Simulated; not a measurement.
Reactions of CH4F2OSi (`OC[SiH](F)F`).

Program: an electronic-structure code. Geometries: PBE0-D4/def2-TZVP. ΔE: electronic, gas phase. CBS: MP2 limit from def2 TZ/QZ plus the TZ coupled-cluster correction, frozen cores. This one scheme is used for every species. Open shells (•) are unrestricted, without spin–orbit coupling. For Ge outer-core shells are correlated without core-valence functions, which leaves a few kJ/mol of doubt a bond. Scalar relativity is left out up to krypton. Each species was taken in one conformer, which may not be the lowest.

(1) Order these by ΔE at CCSD(T)/CBS, lowest first. (Best estimate.)
A. `OC[SiH](F)F` + `[NH2][GeH3]` → `F[SiH](F)[NH][GeH3]` + CH₃OH
B. `OC[SiH](F)F` + `BOCO` → `BOC[SiH](F)F` + `OCO`
C. `OC[SiH](F)F` + H₂S → `F[SiH](F)S` + CH₃OH
D. `OC[SiH](F)F` → `OCF` + `F[SiH]`
E. `OC[SiH](F)F` + `[OH][AlH2]` → `F[SiH](F)C[O][AlH2]` + H₂O
F. `OC[SiH](F)F` → `F[Si]F` + CH₃OH
G. `OC[SiH](F)F` → `[CH2]O`• + `F[SiH]F`•
H. `OC[SiH](F)F` + `N[SiH](Cl)Cl` → `F[SiH](F)N[SiH](Cl)Cl` + CH₃OH

Largest T1 diagnostic: 0.016, for `[CH2]O`•.

## Answers

(1) A (-1.09 eV), H (-0.98 eV), C (-0.78 eV), B (-0.12 eV), E (-0.03 eV), F (+1.35 eV), G (+3.86 eV), D (+4.01 eV).

Wall times of runs on species here: PBE0-D4/def2-TZVP vibrational analysis (13 runs), 0.8 s to 2 min each. They ran on 2 threads of AMD EPYC 7R13 or Intel Xeon Platinum 8375C (where recorded). Some shared hosts; development build.
